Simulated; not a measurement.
Reactions of C$_{2}$H$_{8}$FNSi, SMILES `CN[SiH](C)F`.

Computed with an electronic-structure code on PBE0-D4/def2-TZVP structures; ΔE is electronic, products minus reactants. CCSD(T)/CBS is the MP2 limit (def2-TZVPP, def2-QZVPP) plus CCSD(T) − MP2 in def2-TZVPP, frozen cores. This one scheme is used for every species. Functionals use def2-TZVPP. For Ge, Se outer-core shells are correlated without core-valence functions, which leaves a few kJ/mol of doubt a bond. Scalar relativity is left out up to krypton. Each species was taken in one conformer, which may not be the lowest.

```csv
reaction,CCSD(T)/CBS(def2) (eV)
`CN[SiH](C)F` + `O[SiH2]S[SiH](O)O` → `C[SiH](F)S[SiH](O)O` + `CN[SiH2]O`,0.05
`CN[SiH](C)F` + `CCCO` → `CN[SiH](C)O` + `CCCF`,?
`CN[SiH](C)F` + `F[SiH2][GeH2][SiH3]` → `C[SiH](F)[SiH2]F` + `C[NH][GeH2][SiH3]`,1.18
`CN[SiH](C)F` + `BO` → `BO[SiH](C)F` + CH₃NH₂,-0.36
`CN[SiH](C)F` + `O[SiH2][GeH2][F]` → `C[SiH](F)[SiH2]O` + `C[NH][GeH2][F]`,0.75
`CN[SiH](C)F` + H₂S → `C[SiH](F)S` + CH₃NH₂,0.07
`CN[SiH](C)F` + `CO[SiH2][SeH]` → `CO[SiH2][Se]C` + `CN[SiH2]F`,?
`CN[SiH](C)F` + `N[SiH](O)O` → `C[SiH](F)N[SiH](O)O` + CH₃NH₂,-0.09
`CN[SiH](C)F` + `CC[SeH]` → `C[SiH](F)[SeH]` + `CCNC`,0.21
`CN[SiH](C)F` + `F[SiH3]` → `C[SiH](F)[SiH2]F` + CH₃NH₂,?
```

(1) Fill in the missing values. (Best estimate.)

Largest T1 diagnostic: 0.014, for `BO`.

Answers

(1) The program gave: `CN[SiH](C)F` + `CCCO` → `CN[SiH](C)O` + `CCCF`: +0.44 eV; `CN[SiH](C)F` + `CO[SiH2][SeH]` → `CO[SiH2][Se]C` + `CN[SiH2]F`: +0.51 eV; `CN[SiH](C)F` + `F[SiH3]` → `C[SiH](F)[SiH2]F` + CH₃NH₂: +0.97 eV.

Wall times of runs on species here (3 to 15 atoms): PBE0-D4/def2-TZVPP single point (27 runs), 0.25 to 9.1 s each on 2 to 4 threads, plus one NVIDIA H100 GPU for 4 of the runs; PBE0-D4/def2-TZVP vibrational analysis (19 runs), 2.9 s to 11 min each on 2 to 4 threads. They ran on various AMD EPYC, Arm Neoverse and Intel Xeon processors (where recorded). Some hosts and some GPUs were shared, and the program was a development build.
